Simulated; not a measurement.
The numbers below are computed, except where a source is named.
Species: Np71+. Configuration: [Ar] 3d4. Level of theory: Dirac Kohn-Sham, LB94 model potential, spin-unpolarised, spherical densities, finite nucleus; open shells fill j = l - 1/2 first; Fermi nuclear charge, rms radius 5.7436 fm (a radial shooting solver on a logarithmic mesh with Libxc functionals).

Normalised radial functions P(r) = r R(r) (large component), r in bohr:

| r | 3d5/2 |
|---|---|
| 0.00092 | 0.0001 |
| 0.001277 | 0.0001 |
| 0.001759 | 0.0003 |
| 0.002442 | 0.0009 |
| 0.003362 | 0.0022 |
| 0.004668 | 0.0054 |
| 0.006428 | 0.0131 |
| 0.008852 | 0.0311 |
| 0.01229 | 0.0732 |
| 0.01692 | 0.1627 |
| 0.02349 | 0.3502 |
| 0.03235 | 0.6908 |
| 0.04491 | 1.2604 |
| 0.06185 | 1.9981 |
| 0.08517 | 2.6772 |
| 0.1182 | 2.8606 |
| 0.1628 | 2.2440 |
| 0.226 | 1.1342 |
| 0.3113 | 0.3242 |
| 0.4321 | 0.0389 |

3d5/2 (empty): eigenvalue -8643.6 eV, 0 radial nodes, <r> = 0.129 bohr, 90 % of the charge inside 0.197 bohr.

Timing: the run behind this took 0.14 s of wall time on one thread (processor not recorded).
